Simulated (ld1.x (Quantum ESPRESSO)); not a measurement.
# Logarithmic derivatives: Bk (Z = 97), TM

| Item | Value |
| --- | --- |
| Element | berkelium |
| Generator | ld1.x (Quantum ESPRESSO) 7.5 |
| Type | norm-conserving Troullier–Martins (Kleinman–Bylander form) |
| Functional | LDA (PZ) |
| Relativity | scalar-relativistic |
| Frozen core | [Xe] 4f14 5d10 |
| Valence charge | 19 |
| Reference configuration | 5f8 6s2 6p6 6d1 7s2 7p0 |
| Partial waves | 6s (bound): rc 1.75 bohr; 6d (bound): rc 3.15 bohr; 5f (bound): rc 1.50 bohr; 6p (bound): rc 2.05 bohr |
| Local potential | the p channel |
| Core correction | a·sin(br)/r model core, default radius (core density twice the valence density) |

Occupied shells without a wave of their own: 7s. They enter only through the test configuration that unscreens the potential, and ld1.x also counts them in the model core charge.

The phase is arctan(r·u′/u) with u = r·R(r), unwrapped; energies in Ry, scanned from -6 to 5 Ry. A pole is an energy at which the radial function vanishes at the test radius. The pseudo phase is shifted by a multiple of π to meet the all-electron one at the reference energy, and phase errors are pseudo minus all-electron; the curves can meet again beyond the range given. Levels narrower than the energy grid can be missing from the lists of poles.

**Question.** For each channel, where are the poles, and over which energies does the pseudopotential scatter like the atom?

**Answer.**

```
channel  radius (bohr)  reference energy (Ry)  poles, all-electron      poles, pseudo  unbroken range about the reference energy with phases within 0.05 rad  phase error 1 Ry above the reference energy (rad)
      s           3.38                  -4.29          -4.28, 1.05  -4.28, 0.70, 4.64                                                             below -0.9                                             -0.000
      p           3.38                  -1.96          -1.90, 2.49        -1.90, 2.27                                                              below 0.1                                             -0.002
      d           3.38                  -0.15           0.40, 4.69         0.39, 4.40                                                              below 1.8                                             -0.003
      f           3.38                  -0.56          -0.54, 2.84        -0.54, 2.90                                                              below 4.3                                             +0.001
```

The potential misses its own reference levels by up to 0.6 eV. ld1.x takes every shell without a wave as core, so the model core holds the 7s electrons as well and exchange and correlation see them twice. This cancels in the reference configuration, but the file is broken for other ones, and its errors say nothing about a proper core correction.

Phases in the s channel:

| E (Ry) | all-electron | pseudo |
| --- | --- | --- |
| -6.00 | 1.441 | 1.441 |
| -5.74 | 1.438 | 1.438 |
| -5.48 | 1.434 | 1.434 |
| -5.22 | 1.429 | 1.429 |
| -4.96 | 1.424 | 1.424 |
| -4.70 | 1.418 | 1.418 |
| -4.44 | 1.404 | 1.404 |
| -4.18 | -1.713 | -1.713 |
| -3.92 | -1.731 | -1.731 |
| -3.66 | -1.741 | -1.741 |
| -3.40 | -1.750 | -1.750 |
| -3.14 | -1.760 | -1.761 |
| -2.88 | -1.772 | -1.772 |
| -2.62 | -1.786 | -1.787 |
| -2.36 | -1.803 | -1.804 |
| -2.10 | -1.825 | -1.826 |
| -1.84 | -1.853 | -1.856 |
| -1.58 | -1.893 | -1.897 |
| -1.32 | -1.952 | -1.961 |
| -1.06 | -2.049 | -2.073 |
| -0.80 | -2.242 | -2.314 |
| -0.54 | -2.724 | -2.990 |
| -0.28 | -3.679 | -3.990 |
| -0.02 | -4.253 | -4.404 |
| 0.24 | -4.478 | -4.572 |
| 0.50 | -4.590 | -4.663 |
| 0.76 | -4.659 | -4.725 |
| 1.02 | -4.708 | -4.775 |
| 1.28 | -4.747 | -4.822 |
| 1.54 | -4.781 | -4.875 |
| 1.80 | -4.814 | -4.943 |
| 2.06 | -4.850 | -5.052 |
| 2.32 | -4.892 | -5.279 |
| 2.58 | -4.946 | -5.957 |
| 2.84 | -5.026 | -7.056 |
| 3.10 | -5.160 | -7.471 |
| 3.36 | -5.442 | -7.628 |
| 3.62 | -6.130 | -7.710 |
| 3.88 | -6.985 | -7.761 |
| 4.14 | -7.373 | -7.799 |
| 4.40 | -7.542 | -7.829 |
| 4.66 | -7.633 | -7.855 |
| 4.92 | -7.690 | -7.880 |

Timing: the calculation behind this took 4.9 s of wall time on one thread (processor not recorded).
